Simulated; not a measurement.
One change: `CCS[SiH2]C` becomes `C[SiH2]SCF`.

PBE0-D4/def2-TZVP geometries, multiplicity 1. Each molecule was computed in one conformer, which needn't be the lowest.

```tsv
property	`CCS[SiH2]C`
HOMO–LUMO gap (B3LYP/def2-TZVPP) / eV	6.50
HOMO energy (B3LYP/def2-TZVPP) / eV	-6.52
size of the dipole moment (B3LYP/def2-TZVPP) / D	0.86
HOMO energy (PBE0/def2-TZVPP) / eV	-6.75
HOMO–LUMO gap (ωB97M-V/def2-TZVPP) / eV	10.84
LUMO energy (PBE/def2-TZVPP) / eV	-0.66
```

(1) What does the change do to each property? (Estimate.)

## Answers

(1) Computed: 
| property | `C[SiH2]SCF` | shift |
| --- | --- | --- |
| HOMO–LUMO gap (B3LYP/def2-TZVPP) / eV | 7.28 | 0.78 |
| HOMO energy (B3LYP/def2-TZVPP) / eV | -7.13 | -0.61 |
| size of the dipole moment (B3LYP/def2-TZVPP) / D | 1.07 | 0.21 |
| HOMO energy (PBE0/def2-TZVPP) / eV | -7.37 | -0.62 |
| HOMO–LUMO gap (ωB97M-V/def2-TZVPP) / eV | 11.74 | 0.90 |
| LUMO energy (PBE/def2-TZVPP) / eV | -0.54 | 0.12 |

With PBE0 the HOMO falls by 0.62 eV and the LUMO rises by 0.17 eV, so the gap widens by about 0.79 eV. PBE moves the HOMO by -0.59 eV and ωB97M-V by -0.61 eV. Dipoles are sizes alone; their direction can turn.

B3LYP here is the variant with VWN-RPA as its local correlation; programs differ in this.

Positive LUMOs are unbound, so they and the gaps depend on the basis.

Wall times of runs on species here (12 to 15 atoms): PBE0-D4/def2-TZVPP single point (2 runs), 2.1 to 3.2 s each on 2 to 4 threads, plus one NVIDIA H100 GPU for one of the runs; PBE0-D4/def2-TZVP relaxation (2 runs), 26 to 38 s each on 2 to 4 threads, plus one NVIDIA H100 GPU for one of the runs. They ran on AMD EPYC 7R13 or Arm Neoverse V2. The hosts and some GPUs were shared, and the program was a development build.
